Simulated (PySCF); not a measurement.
Someone meant to run B3LYP/6-31G (PySCF) on CrFO2, charge +1, singlet, at a GFN2-xTB geometry (such geometries of metal compounds can be far from the true shape) (the multiplicity is a formal guess).

Input for PySCF:
```python
from pyscf import gto, scf, dft

mol = gto.M(
    atom='''
Cr    0.121426    0.189055    0.164597
O     1.300902   -0.481168   -0.580076
O    -0.535734   -0.807395    1.149547
F    -1.003952    0.641242   -0.945122
''',
    basis='6-31g',
    charge=1,
    spin=0,
    verbose=4,
)

mf = dft.RKS(mol)
mf.xc = 'b3lyp'
mf.max_cycle = 2
mf.kernel()
mf.analyze()
```

What the program printed (banner, timings and long lists left out):

```
**** MO energy ****
MO #1   energy= -217.371102036432  occ= 2
MO #2   energy= -26.3444781939818  occ= 2
MO #3   energy= -24.7888316208529  occ= 2
MO #4   energy= -22.6464522611489  occ= 2
MO #5   energy= -22.6436367515805  occ= 2
MO #6   energy= -22.637685716867   occ= 2
MO #7   energy= -19.0988671841144  occ= 2
MO #8   energy= -19.0988327302961  occ= 2
MO #9   energy= -4.14891314804201  occ= 2
MO #10  energy= -3.0658218589582   occ= 2
MO #11  energy= -3.06158173703573  occ= 2
MO #12  energy= -3.05262057376385  occ= 2
MO #13  energy= -1.49800397453205  occ= 2
MO #14  energy= -1.36772963027959  occ= 2
MO #15  energy= -1.32645972351695  occ= 2
MO #16  energy= -1.25763637806441  occ= 2
MO #17  energy= -1.25432507137785  occ= 2
MO #18  energy= -1.22686851085486  occ= 2
MO #19  energy= -1.07586876360568  occ= 2
MO #20  energy= -1.01307354613706  occ= 2
MO #21  energy= -0.687714226888904 occ= 2
MO #22  energy= -0.67370925104536  occ= 2
MO #23  energy= -0.671362596510196 occ= 2
MO #24  energy= -0.551845957910796 occ= 2
MO #25  energy= -0.512492197699241 occ= 0
MO #26  energy= -0.487517105344915 occ= 0
MO #27  energy= -0.470574710538888 occ= 0
MO #28  energy= -0.459923141888923 occ= 0
MO #29  energy= -0.399592509377205 occ= 0
MO #30  energy= -0.373866905561953 occ= 0
MO #31  energy= -0.164305865381038 occ= 0
MO #32  energy= -0.158576765200721 occ= 0
 ** Mulliken pop on meta-lowdin orthogonal AOs  **
 ** Mulliken pop  **
 ** Mulliken atomic charges  **
charge of    0Cr =     -4.96660
charge of    1O =      3.26478
charge of    2O =      3.26465
charge of    3F =     -0.56283

WARN: System has nonzero charge 1; the dipole moment is origin-dependent.
Location of origin: [0. 0. 0.]

Dipole moment(X, Y, Z, Debye): 10.28728, -31.61569,  4.95941
```

Q: What went wrong, and how is it mended?

A: max_cycle is too small for the SCF. The run doesn't converge: `SCF not converged.`. Mend: leave the default of 50.
```diff
 mf.xc = 'b3lyp'
-mf.max_cycle = 2
 mf.kernel()
```
The mended run converges to -1294.24848 Eh.
